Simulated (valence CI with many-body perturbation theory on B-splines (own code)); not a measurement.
## Md¹⁸⁺: E2, M1 decay

Calculated by configuration interaction combined with many-body perturbation theory (CI+MBPT): five valence electrons over a frozen Dirac-Fock core [Xe] 4f14 5d10, a basis of 7 s, 7 p, 7 d, 7 f, 4 g, 2 h functions for each j, with the one-electron correlation potential Σ1, the two-electron term Σ2, the three-electron term Σ3, Breit, model QED; selected CI, second order for the rest, scaled by the run's own slope (own B-spline code, finite nucleus).

No measured levels were compared; by estimate terms of the open shell hold to a few per cent of their energy, and close levels can change places; configurations with another count of f electrons can be misplaced by thousands of cm⁻¹. Among the levels kept, up to 1400 cm⁻¹ of a level comes from second order outside the variational space, and about a tenth of that is noise between levels of different J, which matters for small intervals.

Lines 51 to 100 of 120 in falling wavelength, among levels below 301640 cm⁻¹, chosen from the decays that carry over 1 % of a level's rate. Wavelengths and rates use the calculated energies, so an error of 2000 cm⁻¹ moves a line at 408.7 nm by 8.2 % and its rate by three times that or more. Electric multipoles are in the length gauge, E1 and E2 with the static RPA response of the core. Weak lines are less certain than strong ones. Lines between different terms over intervals too small for the method are left out, as are lines whose strength nearly cancels. Where a level lies close to another of its J and parity, the split of strength between their lines is uncertain.

Levels are named by their leading jj configuration (3d3/2^4 stands for four electrons in 3d with j = 3/2), which in mixed levels can hold well under half, so a name can repeat and another be missing. Letters in brackets count levels of one name in rising energy.

```csv
λ vac (nm),Upper,Lower,Type,A (s⁻¹),Branch %
408.7,(5f5/2 5f7/2^2 6s^2) J=11/2 [b],(5f5/2^2 5f7/2 6s^2) J=11/2 [b],M1,1.50e+02,51.1
406.4,(5f5/2 5f7/2^2 6s^2) J=7/2 [b],(5f5/2^2 5f7/2 6s^2) J=5/2 [b],M1,1.62e+02,74.6
400.7,(5f5/2^2 5f7/2 6s^2) J=3/2 [b],(5f5/2^3 6s^2) J=5/2,M1,7.99e+01,51.5
398.3,(5f5/2 5f7/2^2 6s^2) J=9/2 [c],(5f5/2^2 5f7/2 6s^2) J=11/2 [b],M1,4.09e+00,1.0
393.3,(5f5/2 5f7/2^2 6s^2) J=7/2 [a],(5f5/2^2 5f7/2 6s^2) J=5/2 [a],M1,1.87e+02,68.3
392.5,(5f5/2 5f7/2^2 6s^2) J=13/2 [b],(5f5/2 5f7/2^2 6s^2) J=13/2 [a],M1,2.95e+01,13.3
392.3,(5f5/2^2 6s^2 6p1/2) J=5/2,(5f5/2^2 5f7/2 6s^2) J=7/2 [a],M1,2.88e+00,7.6
388.1,(5f5/2^2 5f7/2 6s^2) J=5/2 [b],(5f5/2^3 6s^2) J=5/2,M1,1.17e+02,47.2
385.3,(5f5/2 5f7/2^2 6s^2) J=11/2 [b],(5f5/2^2 6s^2 6p1/2) J=9/2,M1,3.23e+01,11.0
377.5,(5f5/2 5f7/2^2 6s^2) J=5/2 [a],(5f5/2^2 5f7/2 6s^2) J=7/2 [b],M1,4.23e+01,10.6
376.0,(5f5/2 5f7/2^2 6s^2) J=9/2 [c],(5f5/2^2 6s^2 6p1/2) J=9/2,M1,1.59e+01,3.9
361.2,(5f5/2^2 6s^2 6p1/2) J=7/2,(5f5/2^2 5f7/2 6s^2) J=7/2 [a],M1,5.59e+01,20.2
351.8,(5f5/2^2 6s^2 6p1/2) J=5/2,(5f5/2^2 5f7/2 6s^2) J=3/2 [a],M1,2.41e+00,6.4
350.0,(5f5/2 5f7/2^2 6s^2) J=13/2 [b],(5f5/2^2 5f7/2 6s^2) J=11/2 [b],M1,8.22e+01,37.0
346.8,(5f5/2^3 6s^2) J=5/2,(5f5/2^3 6s^2) J=9/2,E2,1.27e-01,2.5
345.9,(5f5/2 5f7/2^2 6s^2) J=3/2 [a],(5f5/2^2 5f7/2 6s^2) J=5/2 [a],M1,5.87e+01,11.8
342.0,(5f5/2^2 6s^2 6p1/2) J=9/2,(5f5/2^2 5f7/2 6s^2) J=11/2 [a],M1,4.01e+00,20.4
337.3,(5f5/2^2 6s^2 6p1/2) J=7/2,(5f5/2^2 5f7/2 6s^2) J=5/2 [a],M1,1.89e+02,68.5
336.3,(5f5/2 5f7/2^2 6s^2) J=15/2,(5f5/2^2 5f7/2 6s^2) J=13/2,M1,1.98e+02,62.3
334.8,(5f5/2 5f7/2^2 6s^2) J=3/2 [a],(5f5/2^2 5f7/2 6s^2) J=3/2 [a],M1,4.18e+02,83.8
327.7,(5f5/2 5f7/2^2 6s^2) J=7/2 [a],(5f5/2^2 5f7/2 6s^2) J=9/2,M1,4.75e+00,1.7
327.6,(5f5/2 5f7/2^2 6s^2) J=9/2 [c],(5f5/2^2 5f7/2 6s^2) J=7/2 [b],M1,2.53e+02,62.0
326.2,(5f5/2 5f7/2^2 6s^2) J=9/2 [b],(5f5/2^2 5f7/2 6s^2) J=9/2,M1,2.87e+02,52.8
325.4,(5f5/2^2 5f7/2 6s^2) J=11/2 [b],(5f5/2^2 5f7/2 6s^2) J=11/2 [a],M1,2.19e+01,30.3
314.6,(5f5/2 5f7/2^2 6s^2) J=7/2 [b],(5f5/2^2 5f7/2 6s^2) J=7/2 [b],M1,2.26e+01,10.4
313.2,(5f5/2 5f7/2^2 6s^2) J=11/2 [a],(5f5/2^2 5f7/2 6s^2) J=13/2,M1,3.83e+01,11.4
300.0,(5f5/2 5f7/2^2 6s^2) J=5/2 [a],(5f5/2^2 5f7/2 6s^2) J=7/2 [a],M1,1.35e+02,33.7
298.3,(5f5/2^2 5f7/2 6s^2) J=9/2,(5f5/2^3 6s^2) J=9/2,M1,2.78e+02,96.7
295.6,(5f5/2 5f7/2^2 6s^2) J=13/2 [a],(5f5/2^2 5f7/2 6s^2) J=11/2 [a],M1,5.51e+02,91.1
294.4,(5f5/2 5f7/2 6s^2 6p1/2) J=9/2 [a],(5f5/2^2 6s^2 6p1/2) J=9/2,M1,8.34e+01,36.5
289.0,(5f5/2 5f7/2^2 6s^2) J=13/2 [b],(5f5/2^2 5f7/2 6s^2) J=15/2,M1,3.37e+01,15.2
287.9,(5f5/2 5f7/2^2 6s^2) J=11/2 [a],(5f5/2^2 5f7/2 6s^2) J=9/2,M1,2.00e+02,59.8
285.9,(5f5/2 5f7/2^2 6s^2) J=9/2 [a],(5f5/2^2 5f7/2 6s^2) J=11/2 [a],M1,1.01e+01,8.2
283.3,(5f5/2 5f7/2^2 6s^2) J=5/2 [a],(5f5/2^2 5f7/2 6s^2) J=5/2 [a],M1,5.62e+01,14.0
275.8,(5f5/2 5f7/2^2 6s^2) J=5/2 [a],(5f5/2^2 5f7/2 6s^2) J=3/2 [a],M1,1.07e+02,26.7
272.7,(5f5/2^2 6s^2 6p1/2) J=3/2,(5f5/2^2 5f7/2 6s^2) J=5/2 [a],M1,4.80e+00,3.3
268.9,(5f5/2^2 5f7/2 6s^2) J=3/2 [b],(5f5/2^3 6s^2) J=3/2,M1,1.71e+01,11.0
268.5,(5f5/2^2 6s^2 6p1/2) J=5/2,(5f5/2^3 6s^2) J=5/2,M1,5.03e+00,13.3
267.7,(5f5/2 5f7/2^2 6s^2) J=9/2 [c],(5f5/2^2 5f7/2 6s^2) J=7/2 [a],M1,7.00e+00,1.7
265.7,(5f5/2^2 6s^2 6p1/2) J=3/2,(5f5/2^2 5f7/2 6s^2) J=3/2 [a],M1,3.18e+01,22.2
263.1,(5f5/2^2 5f7/2 6s^2) J=5/2 [b],(5f5/2^3 6s^2) J=3/2,M1,1.17e+02,47.3
260.5,(5f5/2^2 5f7/2 6s^2) J=1/2,(5f5/2^3 6s^2) J=3/2,M1,2.61e+02,92.1
258.9,(5f5/2 5f7/2^2 6s^2) J=7/2 [b],(5f5/2^2 5f7/2 6s^2) J=7/2 [a],M1,6.09e+00,2.8
255.6,(5f5/2 5f7/2^2 6s^2) J=1/2,(5f5/2^2 5f7/2 6s^2) J=3/2 [a],M1,6.53e+01,23.5
253.6,(5f5/2^2 6s^2 6p1/2) J=7/2,(5f5/2^3 6s^2) J=5/2,M1,6.74e+00,2.4
246.4,(5f5/2^2 5f7/2 6s^2) J=7/2 [a],(5f5/2^3 6s^2) J=9/2,M1,5.47e+01,91.1
244.1,(5f5/2 5f7/2^2 6s^2) J=11/2 [b],(5f5/2^2 5f7/2 6s^2) J=13/2,M1,2.76e+01,9.4
237.7,(5f5/2 5f7/2^2 6s^2) J=9/2 [b],(5f5/2^2 5f7/2 6s^2) J=11/2 [a],M1,8.04e+01,14.8
228.4,(5f5/2 5f7/2^2 6s^2) J=11/2 [b],(5f5/2^2 5f7/2 6s^2) J=9/2,M1,1.38e+01,4.7
221.9,(5f5/2 5f7/2^2 6s^2) J=13/2 [b],(5f5/2^2 5f7/2 6s^2) J=13/2,M1,6.65e+01,30.0
```

Timing: the calculation behind this took 27 min of wall time on one thread of Intel Xeon at 2.3 GHz. The host was shared with other jobs.
